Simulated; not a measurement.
Family: Si29H36 with surface Si-H replaced by Si-Cl. Isolated molecules, 0 K electronic values unless said otherwise. Each species was relaxed from one start; no search for lower structures was made at this level.

Method: the program with PBE0-D3(BJ)/def2-SVP // PBE-D3(BJ)/def2-SVP.

```json
[
 {"species": "0 of 12 monohydride sites (Si29H36 nanodot)", "LUMO (eV)": "-1.82", "HOMO–LUMO gap (eV)": "5.35"},
 {"species": "1 of 12 monohydride sites (Si29H35(Cl)1 nanodot, groups spread as far apart as possible)", "LUMO (eV)": "-1.93", "HOMO–LUMO gap (eV)": "[?]"},
 {"species": "2 of 12 monohydride sites (Si29H34(Cl)2 nanodot, groups spread as far apart as possible)", "LUMO (eV)": "[?]", "HOMO–LUMO gap (eV)": "5.16"},
 {"species": "4 of 12 monohydride sites (Si29H32(Cl)4 nanodot, groups spread as far apart as possible)", "LUMO (eV)": "-2.15", "HOMO–LUMO gap (eV)": "5.17"},
 {"species": "6 of 12 monohydride sites (Si29H30(Cl)6 nanodot, groups spread as far apart as possible)", "LUMO (eV)": "[?]", "HOMO–LUMO gap (eV)": "4.97"},
 {"species": "9 of 12 monohydride sites (Si29H27(Cl)9 nanodot, groups spread as far apart as possible)", "LUMO (eV)": "-2.71", "HOMO–LUMO gap (eV)": "4.64"}
]
```

Problem. Some entries are withheld; supply them.

Solution. 
- 1 of 12 monohydride sites (Si29H35(Cl)1 nanodot, groups spread as far apart as possible), HOMO–LUMO gap (eV): 5.26
- 2 of 12 monohydride sites (Si29H34(Cl)2 nanodot, groups spread as far apart as possible), LUMO (eV): -2.04
- 6 of 12 monohydride sites (Si29H30(Cl)6 nanodot, groups spread as far apart as possible), LUMO (eV): -2.39
